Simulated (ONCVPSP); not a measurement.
Pu: ONCV pseudisation with PBEsol, scalar-relativistic reference atom.

Input for ONCVPSP 4.0.1:

```
# ATOM AND REFERENCE CONFIGURATION
# atsym  z   nc   nv     iexc    psfile
  Pu 94.00   13    4  -116133      upf
#
#   n    l    f
    1    0    2.00
    2    0    2.00
    2    1    6.00
    3    0    2.00
    3    1    6.00
    3    2   10.00
    4    0    2.00
    4    1    6.00
    4    2   10.00
    4    3   14.00
    5    0    2.00
    5    1    6.00
    5    2   10.00
    5    3    6.00
    6    0    2.00
    6    1    6.00
    7    0    1.50
#
# PSEUDOPOTENTIAL AND OPTIMIZATION
# lmax
    3
#
#   l,   rc,      ep,       ncon, nbas, qcut
    0    2.70    0.00    4    8    3.80
    1    1.95    0.00    4    9    4.40
    2    2.80    0.34    5    8    3.60
    3    1.30    0.00    4    7    7.40
#
# LOCAL POTENTIAL
# lloc, lpopt,  rc(5),   dvloc0
    4    4    0.85    3.00
#
# VANDERBILT-KLEINMAN-BYLANDER PROJECTORs
# l, nproj, debl
    0    2    1.90
    1    2    3.90
    2    2    2.70
    3    2    0.50
#
# MODEL CORE CHARGE
# icmod, fcfact, rcfact
    3    3.50    1.50
#
# LOG DERIVATIVE ANALYSIS
# epsh1, epsh2, depsh
   -3.00    5.00    0.02
#
# OUTPUT GRID
# rlmax, drl
    6.00    0.01
#
# TEST CONFIGURATIONS
# ncnf
    4
# nvcnf
#   n    l    f
    4
    5    3    6.00
    6    0    2.00
    6    1    6.00
    7    0    2.00
#
    4
    5    3    6.00
    6    0    2.00
    6    1    6.00
    7    0    1.00
#
    4
    5    3    6.00
    6    0    2.00
    6    1    6.00
    7    0    0.00
#
    5
    5    3    6.00
    6    0    2.00
    6    1    6.00
    7    0    0.00
    7    1    2.00
#
```

Command:

```bash
oncvpsp.x < Pu.dat > Pu.out
```

Output (shortened: citation, most of the input echo, consistency checks and plot data are left out):

```
ONCVPSP  (Optimized Norm-Conservinng Vanderbilt PSeudopotential)
scalar-relativistic version 4.0.1

#   n    l    f        energy (Ha)
    1    0    2.00    -4.4971701E+03
    2    0    2.00    -8.4785042E+02
    2    1    6.00    -6.9839677E+02
    3    0    2.00    -2.1557894E+02
    3    1    6.00    -1.7434310E+02
    3    2   10.00    -1.3990638E+02
    4    0    2.00    -5.5645340E+01
    4    1    6.00    -4.2197167E+01
    4    2   10.00    -2.9125008E+01
    4    3   14.00    -1.5413724E+01
    5    0    2.00    -1.2504409E+01
    5    1    6.00    -8.2995022E+00
    5    2   10.00    -4.0004164E+00
    5    3    6.00    -1.8152567E-01
    6    0    2.00    -1.9129203E+00
    6    1    6.00    -9.3326809E-01
    7    0    1.50    -2.3293138E-01

Reference configufation results
  iterations    31
  all-electron total energy (Ha)   -2.95638380D+04

Begin loop to  construct optimized pseudo wave functions
and semi-local pseudopoentials for all angular momenta

Calculating optimized projector #   1

 for l=   0

    Fraction of norm inside rc  0.989425
    Optimizing pswf for qcut=   3.80 a_B^-1,  ecut=   7.21 Ha
    Residual kinetic energy error=  1.42D-05 Ha

    Energy error per electron        Cutoff
         Ha          eV             Ha
         0.01000     0.27211        2.56
         0.00100     0.02721        3.48
         0.00010     0.00272        4.35
         0.00001     0.00027        9.44

Calculating optimized projector #   2

 for l=   0

    Fraction of norm inside rc  0.162056
    Optimizing pswf for qcut=   3.80 a_B^-1,  ecut=   7.21 Ha
    Residual kinetic energy error=  1.08D-04 Ha

    Energy error per electron        Cutoff
         Ha          eV             Ha
         0.01000     0.27211        2.17
         0.00100     0.02721        3.82
         0.00010     0.00272        7.48
         0.00001     0.00027       28.10

   Wellstate for l =  1  n =  8
     eigenvalue =   2.9667
     asymptotic potential =   3.4667
     half-point radius =  3.1188

Calculating optimized projector #   1

 for l=   1

    Fraction of norm inside rc  0.659841
    Optimizing pswf for qcut=   4.40 a_B^-1,  ecut=   9.67 Ha
    Residual kinetic energy error=  2.09D-03 Ha

    Energy error per electron        Cutoff
         Ha          eV             Ha
         0.01000     0.27211        5.23
         0.00100     0.02721       16.69
         0.00010     0.00272       67.01
         0.00001     0.00027       77.55

Calculating optimized projector #   2

 for l=   1

    Fraction of norm inside rc  0.113928
    Optimizing pswf for qcut=   4.40 a_B^-1,  ecut=   9.67 Ha
    Residual kinetic energy error=  2.06D-02 Ha

    Energy error per electron        Cutoff
         Ha          eV             Ha
         0.01000     0.27211       10.93
         0.00100     0.02721       36.23
         0.00010     0.00272       84.99
         0.00001     0.00027       95.24

WARNING wellstate: moderately localized bound state found for n= 6 l=  2
WARNING scattering state with energy  0.05000000
WARNING will be used for the first projector

   Wellstate for l =  2  n =  7
     eigenvalue =   0.0500
     asymptotic potential =   0.5500
     half-point radius = 13.9653

   Wellstate for l =  2  n =  9
     eigenvalue =   2.7500
     asymptotic potential =   3.2500
     half-point radius =  4.9461

Calculating optimized projector #   1

 for l=   2

    Fraction of norm inside rc  0.119806
    Optimizing pswf for qcut=   3.60 a_B^-1,  ecut=   6.49 Ha
    Residual kinetic energy error=  1.71D-05 Ha

    Energy error per electron        Cutoff
         Ha          eV             Ha
         0.01000     0.27211        2.89
         0.00100     0.02721        4.41
         0.00010     0.00272        5.57
         0.00001     0.00027        7.89

Calculating optimized projector #   2

 for l=   2

    Fraction of norm inside rc  0.180459
    Optimizing pswf for qcut=   3.60 a_B^-1,  ecut=   6.49 Ha
    Residual kinetic energy error=  6.09D-04 Ha

    Energy error per electron        Cutoff
         Ha          eV             Ha
         0.01000     0.27211        5.46
         0.00100     0.02721        6.78
         0.00010     0.00272       19.59
         0.00001     0.00027       33.20

   Wellstate for l =  3  n =  6
     eigenvalue =   0.3185
     asymptotic potential =   0.8185
     half-point radius =  6.8396

Calculating optimized projector #   1

 for l=   3

    Fraction of norm inside rc  0.530460
    Optimizing pswf for qcut=   7.41 a_B^-1,  ecut=  27.45 Ha
    Residual kinetic energy error=  1.29D-01 Ha

    Energy error per electron        Cutoff
         Ha          eV             Ha
         0.01000     0.27211       95.60
         0.00100     0.02721      118.28
         0.00010     0.00272      152.69
         0.00001     0.00027      212.53

Calculating optimized projector #   2

 for l=   3

    Fraction of norm inside rc  0.043334
    Optimizing pswf for qcut=   7.41 a_B^-1,  ecut=  27.45 Ha
    Residual kinetic energy error=  1.23D-02 Ha

    Energy error per electron        Cutoff
         Ha          eV             Ha
         0.01000     0.27211       28.23
         0.00100     0.02721       87.27
         0.00010     0.00272      155.16
         0.00001     0.00027      185.50

Construct Vanderbilt / Kleinmman-Bylander projectors

B matrix Hermiticity error, ll=   0
   1   2    1.7283E-04

  Orthonormal projector coefficients  1.6875E+01  1.2462E+00

B matrix Hermiticity error, ll=   1
   1   2   -5.0507E-04

  Orthonormal projector coefficients  1.5247E+01  2.1374E+00

B matrix Hermiticity error, ll=   2
   1   2   -7.2106E-05

  Orthonormal projector coefficients  8.2851E+00  6.5954E-01

B matrix Hermiticity error, ll=   3
   1   2    5.4755E-05

  Orthonormal projector coefficients  2.1108E+02 -8.4242E+01

Model core correction analysis
  based on d2Exc/dn_idn_j

d2excae - all-electron derivatives

   -1.408780D-02   -1.486722D-02   -1.198158D-02   -3.333510D-03
   -1.486702D-02   -2.129184D-02   -1.697449D-02   -1.481111D-03
   -1.198134D-02   -1.697445D-02   -1.899822D-02   -3.797454D-03
   -3.331962D-03   -1.480776D-03   -3.795751D-03   -3.034840D-02

d2excps - pseudofunction derivatives with no core correction

   -2.695243D-02   -2.497341D-02   -1.674627D-02   -4.024412D-03
   -2.497332D-02   -3.424708D-02   -1.743484D-02   -2.996885D-03
   -1.674629D-02   -1.743508D-02   -2.027768D-02   -3.883443D-03
   -4.022918D-03   -2.997901D-03   -3.881727D-03   -3.050325D-02

rms 2nd derivative error    6.075927E-03

rmatch, rhocmatch    1.1332    7.0049

Teter function model core charge with specified parameters

d2excps - pseudofunction derivatives with core correction

   -1.790934D-02   -1.695012D-02   -1.294651D-02   -3.492658D-03
   -1.695013D-02   -1.872969D-02   -1.336832D-02   -1.635514D-03
   -1.294636D-02   -1.336816D-02   -1.746847D-02   -3.722635D-03
   -3.491114D-03   -1.635177D-03   -3.720934D-03   -3.035858D-02

rms 2nd derivative error    1.939209E-03

Pseudoatom total energy  -72.477205

Diagnostic tests using Vanderbilt-Kleinman-Bylander pseudopotentials
  1 or more projectors used as specified by nproj input data

   l    rcore       rmatch      e in        delta e   norm test  slope test

   0   2.7139747   2.7963768  -1.9129203   0.0000007   1.0001701   1.0001560
   0   2.7139747   2.7963768  -0.2329314   0.0000003   1.0000190   1.0000149

   1   1.9530657   2.0123650  -0.9332681  -0.0000023   1.0002279   1.0002465
   1   1.9530657   2.0123650   2.9667319   0.0000887   1.0003180   1.0003180

   2   2.8131551   2.8985686   0.0500000   0.0000001   1.0000250   1.0000250
   2   2.8131551   2.8985686   2.7500000   0.0000294   1.0000939   1.0000939

   3   1.3003317   1.3398126  -0.1815257   0.0000304   1.0001910   1.0001365
   3   1.3003317   1.3398126   0.3184743   0.0000040   1.0003941   1.0003941

 Testing for bound ghosts
   n   l    E NL Schr. Eq   E Basis Diag.   E Cutoff

       0                       -8.008806     36.12  WARNING - GHOST(-)
   1   0       -1.912920       -1.912726     36.12
   2   0       -0.232931       -0.228125     36.12

       1                       -1.540065    103.56  WARNING - GHOST(-)
   2   1       -0.933270       -0.933141    103.56

   3   2       -0.145879       -0.143293     43.74

   4   3       -0.181495       -0.168715    174.81

 Testing for highly-localized positive-energy ghosts
       l    <radius>/rc     E Basis Diag.   E Cutoff

       2        0.247395        1.489823     43.74  WARNING - GHOST(+)

       3        0.649342        6.701716    174.81  WARNING - GHOST(+)

       3        0.563320       51.796090    174.81  WARNING - GHOST(+)

       3        0.623045      274.640617    174.81  WARNING - GHOST(+)

Test configuration 0

   n   l     f        eae           eps        diff
   1   0  2.0000-4497.17012472
   2   0  2.0000 -847.85042300
   2   1  6.0000 -698.39677432
   3   0  2.0000 -215.57894320
   3   1  6.0000 -174.34310001
   3   2 10.0000 -139.90638062
   4   0  2.0000  -55.64534025
   4   1  6.0000  -42.19716672
   4   2 10.0000  -29.12500794
   4   3 14.0000  -15.41372420
   5   0  2.0000  -12.50440855
   5   1  6.0000   -8.29950218
   5   2 10.0000   -4.00041638
   5   3  6.0000   -0.18152567   -0.18149529    3.04D-05
   6   0  2.0000   -1.91292029   -1.91291957    7.25D-07
   6   1  6.0000   -0.93326809   -0.93327035   -2.26D-06
   7   0  1.5000   -0.23293138   -0.23293103    3.49D-07

    Total energies and differences
      AE_ref= -2.95638380D+04  AE_tst= -2.95638380D+04  dif=  0.00D+00
      PS_ref= -7.24772048D+01  PS_tst= -7.24772048D+01  dif=  9.95D-14
      PSP excitation error= -9.95D-14

Test configuration 1

   n   l     f        eae           eps        diff
   1   0  2.0000-4497.06217032
   2   0  2.0000 -847.74296086
   2   1  6.0000 -698.28929059
   3   0  2.0000 -215.47194509
   3   1  6.0000 -174.23610172
   3   2 10.0000 -139.79936521
   4   0  2.0000  -55.53826321
   4   1  6.0000  -42.09007681
   4   2 10.0000  -29.01792127
   4   3 14.0000  -15.30668752
   5   0  2.0000  -12.39726927
   5   1  6.0000   -8.19224309
   5   2 10.0000   -3.89289157
   5   3  6.0000   -0.07340795   -0.07330130    1.07D-04
   6   0  2.0000   -1.80368640   -1.80392352   -2.37D-04
   6   1  6.0000   -0.82369776   -0.82385997   -1.62D-04
   7   0  2.0000   -0.14272703   -0.14273536   -8.33D-06

    Total energies and differences
      AE_ref= -2.95638380D+04  AE_tst= -2.95639316D+04  dif= -9.36D-02
      PS_ref= -7.24772048D+01  PS_tst= -7.25708690D+01  dif= -9.37D-02
      PSP excitation error=  5.29D-05

Test configuration 2

   n   l     f        eae           eps        diff
   1   0  2.0000-4497.28828682
   2   0  2.0000 -847.96797406
   2   1  6.0000 -698.51434802
   3   0  2.0000 -215.69594132
   3   1  6.0000 -174.46009749
   3   2 10.0000 -140.02339843
   4   0  2.0000  -55.76242275
   4   1  6.0000  -42.31426204
   4   2 10.0000  -29.24209795
   4   3 14.0000  -15.53075541
   5   0  2.0000  -12.62153089
   5   1  6.0000   -8.41675063
   5   2 10.0000   -4.11794573
   5   3  6.0000   -0.29941581   -0.29951568   -9.99D-05
   6   0  2.0000   -2.03221914   -2.03206013    1.59D-04
   6   1  6.0000   -1.05254680   -1.05234765    1.99D-04
   7   0  1.0000   -0.32826094   -0.32826225   -1.31D-06

    Total energies and differences
      AE_ref= -2.95638380D+04  AE_tst= -2.95636980D+04  dif=  1.40D-01
      PS_ref= -7.24772048D+01  PS_tst= -7.23370862D+01  dif=  1.40D-01
      PSP excitation error= -1.18D-04

Test configuration 3

   n   l     f        eae           eps        diff
   1   0  2.0000-4497.55054525
   2   0  2.0000 -848.22868861
   2   1  6.0000 -698.77511090
   3   0  2.0000 -215.95529770
   3   1  6.0000 -174.71945034
   3   2 10.0000 -140.28280185
   4   0  2.0000  -56.02196453
   4   1  6.0000  -42.57382856
   4   2 10.0000  -29.50164730
   4   3 14.0000  -15.79016168
   5   0  2.0000  -12.88107620
   5   1  6.0000   -8.67656019
   5   2 10.0000   -4.37834871
   5   3  6.0000   -0.55964501   -0.56028371   -6.39D-04
   6   0  2.0000   -2.29610051   -2.29601230    8.82D-05
   6   1  6.0000   -1.31474440   -1.31407703    6.67D-04

    Total energies and differences
      AE_ref= -2.95638380D+04  AE_tst= -2.95632699D+04  dif=  5.68D-01
      PS_ref= -7.24772048D+01  PS_tst= -7.19086330D+01  dif=  5.69D-01
      PSP excitation error= -4.69D-04

Test configuration 4

   n   l     f        eae           eps        diff
   1   0  2.0000-4497.16773961
   2   0  2.0000 -847.84723396
   2   1  6.0000 -698.39357136
   3   0  2.0000 -215.57508537
   3   1  6.0000 -174.33923745
   3   2 10.0000 -139.90254914
   4   0  2.0000  -55.64173933
   4   1  6.0000  -42.19359056
   4   2 10.0000  -29.12142811
   4   3 14.0000  -15.41005731
   5   0  2.0000  -12.50101327
   5   1  6.0000   -8.29630705
   5   2 10.0000   -3.99768115
   5   3  6.0000   -0.17917204   -0.17976237   -5.90D-04
   6   0  2.0000   -1.91356123   -1.91406033   -4.99D-04
   6   1  6.0000   -0.93284321   -0.93223561    6.08D-04
   7   1  2.0000   -0.08193433   -0.08191032    2.40D-05

    Total energies and differences
      AE_ref= -2.95638380D+04  AE_tst= -2.95637008D+04  dif=  1.37D-01
      PS_ref= -7.24772048D+01  PS_tst= -7.23396966D+01  dif=  1.38D-01
      PSP excitation error= -3.25D-04
```

Note: ghosts flagged at negative energy: s at -217.9 eV, p at -41.9 eV; GHOST(+) flagged for d at 40.5 eV, f at 182.4 eV. A true bound ghost makes a file unfit for plane-wave use.

The run took about 9.2 s on one core of a shared server CPU.
